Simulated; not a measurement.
Reaction (substitution at a C–N bond): `CC(C)[NH][InH][Cl]` + `C[O][In]([OH])[SH]` → `C[O][In]([SH])[O]C(C)C` + `[NH2][InH][Cl]`

Program: an electronic-structure code. Geometries: PBE0-D4/def2-TZVP. ΔE: electronic, gas phase. CCSD(T)/CBS is the MP2 limit (def2-TZVPP, def2-QZVPP) plus CCSD(T) − MP2 in def2-TZVPP, frozen cores. Functionals use def2-TZVPP. def2 core potentials past Kr. For In outer-core shells are correlated without core-valence functions, which leaves a few kJ/mol of doubt a bond. One conformer a species, not always the lowest.

`CC(C)[NH][InH][Cl]`:

Z-matrix (Å, degrees):
```
C
C 1 1.515
H 1 1.091 2 111.0
H 1 1.096 2 110.6 3 -119.2
H 1 1.094 2 111.3 3 120.1
C 2 1.523 1 110.9 3 58.1
N 2 1.447 1 110.6 3 -177.6
H 2 1.102 1 107.3 3 -59.2
H 6 1.094 2 110.2 1 60.1
H 6 1.094 2 111.2 1 -60.4
H 6 1.093 2 110.9 1 179.6
In 7 1.991 2 130.5 1 -9.1
H 7 1.010 2 113.3 1 -178.8
Cl 12 2.346 7 106.1 2 -173.5
H 12 1.690 7 135.3 2 9.0
```

`C[O][In]([OH])[SH]`:

Cartesian coordinates in Å:
```
C 1.493 0.652 0.956
O 0.127 0.321 1.043
In -0.871 -0.367 -0.509
O 0.256 -0.683 -2.103
S -3.191 -0.773 -0.332
H 2.048 0.036 0.237
H 1.631 1.702 0.671
H 1.949 0.508 1.942
H -0.230 -1.043 -2.849
H -3.212 -0.352 0.945
```

`C[O][In]([SH])[O]C(C)C`:

```xyz
19

C    -0.594    3.451   -0.644
O    -0.990    2.785    0.531
In   -0.668    0.856    0.784
S    -1.500   -0.176    2.740
O     0.377    0.076   -0.704
C     0.765   -1.279   -0.733
C    -0.438   -2.203   -0.781
C     1.694   -1.618    0.418
H    -1.398    3.451   -1.391
H     0.297    3.017   -1.113
H    -0.368    4.494   -0.396
H    -2.043    0.974    3.178
H     1.326   -1.399   -1.672
H    -1.014   -2.138    0.151
H    -1.094   -1.930   -1.610
H    -0.137   -3.246   -0.907
H     2.075   -2.640    0.337
H     1.167   -1.540    1.377
H     2.544   -0.933    0.435
```

`[NH2][InH][Cl]`:

Cartesian coordinates in Å:
```
N 0.120 -0.796 -0.833
In -0.368 0.618 0.487
Cl 0.959 0.378 2.398
H -0.121 -0.713 -1.808
H 0.997 -1.279 -0.718
H -1.588 1.792 0.475
```

```tsv
level	ΔE (kJ/mol)
PBE	7.3
MP2/def2-TZVPP	11.8
```

Question: What does CCSD(T)/CBS give? (Estimate.)

Answer: Computed: +8.9 kJ/mol. The listed levels differ from it by -1.6, 2.9 kJ/mol.

Largest T1 diagnostic among the species: 0.016.

In def2-TZVPP, CCSD(T) changes the Hartree–Fock value by +4.9 kJ/mol (the triples alone add −0.2 kJ/mol) and MP2 changes it by +9.5 kJ/mol.

CCSD(T)/CBS has its own doubt, a few kJ/mol and more with outer-core shells, so smaller differences from it don't rank the levels.

Wall times of runs on species here (6 to 19 atoms): PBE0-D4/def2-TZVPP single point (4 runs), 3.5 to 12 s each on 2 threads, plus one NVIDIA H100 GPU for 2 of the runs; MP2/def2-QZVPP single point (4 runs), 7.5 to 19 s each on 2 threads, plus one NVIDIA H100 GPU for 3 of the runs; CCSD(T)/def2-TZVPP single point (4 runs), 16 to 56 s each on 2 threads, plus one NVIDIA H100 GPU for 3 of the runs; PBE0-D4/def2-TZVP relaxation (4 runs), 38 s to 2.2 min each on 2 threads, plus one NVIDIA H100 GPU for 3 of the runs; PBE0-D4/def2-TZVP vibrational analysis, 2.1 min on 2 threads. The processor was AMD EPYC 7R13 (where recorded). Some hosts and some GPUs were shared with other jobs. The program was a development build.
